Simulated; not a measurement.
Molecule: HTe, charge 1, multiplicity 3. SMILES: [TeH+]

Atoms: Te1, H2. Bonds: Te1-H2.

Optimised bond lengths (Å) and angles (degrees) at several levels: B3LYP-D3(BJ)/def2-TZVP with the program; wB97X-V/def2-TZVP with the program; MP2/def2-TZVP with the program.

```json
[
 {"coordinate": "Te1-H2", "B3LYP-D3(BJ)/def2-TZVP": "[?]", "wB97X-V/def2-TZVP": "1.661", "MP2/def2-TZVP": "1.663"}
]
```

Question: Complete the blanks.

Answer: 
- Te1-H2, B3LYP-D3(BJ)/def2-TZVP: 1.675
